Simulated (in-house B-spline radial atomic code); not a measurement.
Whole-atom quantities along the 79-electron series, configuration [Xe] 4f14 5d10 5f1. Breit and QED terms are first order and not part of the total energy; the density at the nucleus is averaged over the nuclear charge. Computed with a B-spline radial code for spherical atoms: Dirac-Hartree-Fock, average of the configuration, finite nuclei.

For ions that NIST doesn't list, the configuration is carried over from the isoelectronic series.

```csv
ion,Z,E/Z² (Eh),Σ<r²> (bohr²),n(0)/Z³ (bohr⁻³),Lamb diamagnetic shielding (ppm),repulsion over attraction,Breit energy (eV),vacuum polarisation (eV),Dirac less non-relativistic energy (Eh)
Lr24+,103,-3.5351,11.592,12.257,16939.6,0.1158,1511.84,-437.13,-4148.52
Rf25+,104,-3.5564,11.153,12.964,17259.3,0.11439,1568.45,-466.3,-4355.55
Db26+,105,-3.578,10.739,13.72,17586.7,0.11298,1626.91,-497.54,-4571.97
Sg27+,106,-3.5998,10.349,14.53,17922.1,0.11157,1687.3,-531.02,-4798.2
Bh28+,107,-3.6218,9.9798,15.399,18266.1,0.11015,1749.7,-566.94,-5034.73
Hs29+,108,-3.644,9.6306,16.362,18619.5,0.10873,1814.22,-605.64,-5282.3
Mt30+,109,-3.6665,9.2996,17.25,18980.2,0.10731,1880.76,-646.39,-5539.85
Ds31+,110,?,?,?,?,?,?,?,?
Rg32+,111,-3.7123,8.6872,19.41,19735,0.10446,2020.92,-738.18,-6092.42
Cn33+,112,-3.7357,8.4034,20.6,20128.9,0.10303,2094.65,-789.23,-6387.76
Fl35+,114,?,?,?,?,?,?,?,?
Mc36+,115,-3.8082,7.6302,24.826,21387.1,0.098695,2331.99,-967.63,-7359.18
Lv37+,116,-3.8331,7.3956,26.419,21833.8,0.097243,2416.86,-1036.31,-7713.28
Ts38+,117,?,?,?,?,?,?,?,?
Og39+,118,-3.8845,6.9572,30.11,22776.7,0.094313,2596.39,-1191.33,-8473.57
```

**Question.** Fill in the row of Ds31+.

**Answer.** E/Z² (Eh): -3.6892; Σ<r²> (bohr²): 8.9856; n(0)/Z³ (bohr⁻³): 18.249; Lamb diamagnetic shielding (ppm): 19351.6; repulsion over attraction: 0.10589; Breit energy (eV): 1949.6; vacuum polarisation (eV): -690.37; Dirac less non-relativistic energy (Eh): -5809.55.

**Question.** Fill in the row of Fl35+.

**Answer.** E/Z² (Eh): -3.7836; Σ<r²> (bohr²): 7.8758; n(0)/Z³ (bohr⁻³): 23.273; Lamb diamagnetic shielding (ppm): 20953.6; repulsion over attraction: 0.10015; Breit energy (eV): 2250.01; vacuum polarisation (eV): -903.41; Dirac less non-relativistic energy (Eh): -7020.15.

**Question.** Fill in the row of Ts38+.

**Answer.** E/Z² (Eh): -3.8586; Σ<r²> (bohr²): 7.1715; n(0)/Z³ (bohr⁻³): 28.194; Lamb diamagnetic shielding (ppm): 22296.9; repulsion over attraction: 0.095781; Breit energy (eV): 2504.96; vacuum polarisation (eV): -1110.83; Dirac less non-relativistic energy (Eh): -8084.62.

**Question.** With what power of Z does the column «vacuum polarisation (eV)» change over this range?

**Answer.** A fit of the logarithm of its size against log Z from Z = 103 to 118 has slope 7.37.

Run times: 30 timed runs behind this needed 0.07 to 2.1 s of wall time each (median 0.52 s), on one thread (processor not recorded).
